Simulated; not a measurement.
The numbers below are computed, except where a source is named.
All-electron atom: neutral berkelium in [Rn] 5f9 7s1 7f1 (not the ground configuration). Code: a radial shooting solver on a logarithmic mesh with Libxc functionals. Model: scalar-relativistic Kohn-Sham, r2SCAN, spin-unpolarised, spherical densities, finite nucleus; meta-GGA in the generalised Kohn-Sham scheme; Fermi nuclear charge, rms radius 5.82 fm (estimated from 0.836 A^(1/3) + 0.57 fm).

Normalised radial functions P(r) = r R(r), r in bohr:

r	5p	6s	5f
0.00427	0.0644	0.1409	0.0000
0.006268	0.1120	0.1320	0.0000
0.009203	0.1867	0.0913	0.0001
0.01362	0.2916	0.0063	0.0005
0.02	0.3982	-0.1096	0.0021
0.02936	0.4319	-0.2013	0.0075
0.0431	0.2637	-0.1632	0.0248
0.06328	-0.1674	0.0627	0.0730
0.0929	-0.5783	0.2855	0.1819
0.1364	-0.3335	0.1104	0.3570
0.2002	0.5734	-0.3480	0.4954
0.294	0.7217	-0.1973	0.3645
0.4316	-0.5812	0.5031	-0.1553
0.6337	-1.4708	0.2747	-0.7594
0.9303	-0.8969	-0.7560	-0.9666
1.366	-0.2075	-1.0011	-0.7525
2.005	-0.0169	-0.4839	-0.4246
2.944	-0.0003	-0.0988	-0.1834
4.322	0.0000	-0.0072	-0.0590
6.397	0.0000	-0.0001	-0.0119
9.391	0.0000	0.0000	-0.0012
13.79	0.0000	0.0000	0.0000
20.24	0.0000	0.0000	0.0000
29.72	0.0000	0.0000	0.0000
43.63	0.0000	0.0000	0.0000
64.06	0.0000	0.0000	0.0000
94.05	0.0000	0.0000	0.0000

5p: eigenvalue -262.39 eV, 3 radial nodes at r = 0.0556, 0.159, 0.373 bohr, <r> = 0.681 bohr, 90 % of the charge inside 0.967 bohr. 6s: eigenvalue -61.046 eV, 5 radial nodes at r = 0.0139, 0.0581, 0.149, 0.327, 0.704 bohr, <r> = 1.34 bohr, 90 % of the charge inside 1.90 bohr. 5f: eigenvalue -8.931 eV, 1 radial node at r = 0.393 bohr, <r> = 1.23 bohr, 90 % of the charge inside 2.01 bohr.

Timing: the run behind this took 1 s of wall time on one thread (processor not recorded).
